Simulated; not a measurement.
Correlation energies from several functionals, in hartree. Species: Eu22+ [Kr] 4d5; Pt67+ [Ne] 3s1; Og [Rn] 5f14 6d10 7s2 7p6. Calculated with a radial shooting solver on a logarithmic mesh with Libxc functionals: non-relativistic Kohn-Sham, r2SCAN, spin-polarised, spherical densities, point nucleus; meta-GGA in the generalised Kohn-Sham scheme. Every spin shell is full or empty, so the densities are truly spherical. Functionals are evaluated on that one density, not self-consistently.

functional    Eu22+     Pt67+       Og
PW92        -4.5849   -1.5201  -12.885
PZ          -4.5814   -1.5255  -12.907
LYP         -2.2327  -0.56652  -6.5797
PW91        -2.6179  -0.59934  -8.3917
AM05        -4.2813   -1.3779  -12.235
OP (B88)    -2.1952  -0.54224  -6.4969
SCAN        -2.3586  -0.47647  -7.9012
r2SCAN      -2.3737  -0.48153  -7.9053
Tao-Mo      -2.2982  -0.43136  -7.7231

Timing: 3 timed runs behind this took 0.14 to 0.52 s of wall time each, on one thread (processor not recorded).
